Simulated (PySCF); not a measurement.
## At (astatine, neutral) across methods

[Xe] 4f14 5d10 6s2 6p5, 2P determinant. All numbers are calculated (PySCF 2.14, a scalar-relativistic core potential, in aug-cc-pVTZ-PP with one added diffuse shell each of d, f type with ECP60MDF (6s5p5d3f, 67 functions)).

```
   method  E (hartree)  mean ε 6s β (eV)  mean ε 6p α (eV)  mean ε 6p β (eV)  Σ⟨r²⟩ (bohr²)   ⟨S²⟩
   r2SCAN    -262.5866           -19.288            -7.337            -6.589          69.51  0.755
    TPSSh    -262.3939           -19.625            -7.508            -6.840          69.68  0.753
      PBE    -262.4890           -18.908            -6.976            -6.341          69.98  0.753
      LDA    -262.1534           -19.274            -7.106            -6.512          69.89  0.751
     PBE0    -262.4786           -20.570            -8.125            -7.417          69.60  0.753
      UHF   -261.36051           -24.432           -10.768            -9.770          70.11  0.759
   M06-2X    -262.3575           -22.454            -9.400            -8.530          68.77  0.755
BHandHLYP    -262.3736           -22.100            -9.062            -8.355          69.80  0.753
```

Estimate the same row for r2SCAN0.

E (hartree) = -262.5373; mean ε 6s β (eV) = -20.859; mean ε 6p α (eV) = -8.378; mean ε 6p β (eV) = -7.590; Σ⟨r²⟩ (bohr²) = 69.40; ⟨S²⟩ = 0.755.

Energies and moments cover only the electrons outside the core potential. Spin-orbit coupling, absent here, splits the open shell strongly.
